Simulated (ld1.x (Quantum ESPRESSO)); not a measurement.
The numbers below are computed, except where a source is named.
**Pseudopotentials across the periodic table**

Generated with ld1.x 7.5 (TM, RRKJ, ultrasoft, PAW), atompaw 4.2 or ONCVPSP 4.0.1. The cutoff is in Ry: for ld1.x and atompaw files where the sum of valence levels is converged to 10 mRy in a Bessel basis, for ONCV files where the hardest occupied wave has 1 mHa per electron of residual kinetic energy. The error is the largest all-electron minus pseudo excitation energy over each file’s own four to seven test configurations (ionisations up to +4, promotions, holes and added fractions of an electron), all of which were solved. The labels leave out finer settings (local radius, basis sizes, second energies), which also bear on the numbers. Spin-polarised tests are not counted. The rows are a selection from randomly drawn settings: files with unsolved tests, undetermined cutoffs or missed reference levels are left out.

A true bound ghost makes a file unfit for plane-wave use even where its test errors are small: the radial tests pick states by their node count and pass the ghost by.

```csv
element,potential,cutoff (Ry),largest error (meV),bound ghosts
Ti,"TM, PBE, scalar-relativistic, rc 2.80/3.45/2.20/3.35 (spdf), local smoothed, core correction yes, reference 3d2 4s1.5 4p0.5",45,-76,none
Tc,"ultrasoft, PBE, scalar-relativistic, rc 1.50/1.85/1.65 (spd), local smoothed, core correction yes, reference 4s2 4p6 4d5 5s1 5p0",40,-156,none
Cd,"TM semilocal, LDA (PZ), scalar-relativistic, rc 2.30/2.75/1.90 (spd), local d, core correction yes, reference 4d10 5s2 5p0",60,-108,none
Xe,"TM, PBE, scalar-relativistic, rc 1.55/1.70 (sp), local p, core correction no, reference 5s2 5p3",40,+47,none
Pt,"TM, PBE, scalar-relativistic, rc 2.10/2.85/2.25 (spd), local s, core correction yes, reference 5d9 6s1 6p0",40,-369,none
At,"PAW, PBEsol, scalar-relativistic, rc 1.65/2.05/1.70 (spd), local smoothed, core correction yes, reference 5d10 6s1.5 6p5.5",50,-81,s
```

(1) Fill in the row for Ni: TM semilocal, PBE, scalar-relativistic, rc 2.30/2.05/0.85 (spd), local p, core correction yes, reference 3d8 4s2 4p0.

(2) Fill in the row for Bi: TM semilocal, PBE, scalar-relativistic, rc 1.65/2.35/2.10 (spd), local p, core correction no, reference 6s2 6p3.

Answers

(1) cutoff 260 Ry, largest error -197 meV, bound ghosts: none.

(2) cutoff 30 Ry, largest error +210 meV, bound ghosts: none.

Time and hardware: 8 timed runs behind this needed 1 to 2.9 s of wall time each (median 1.7 s), on one thread (processor not recorded).
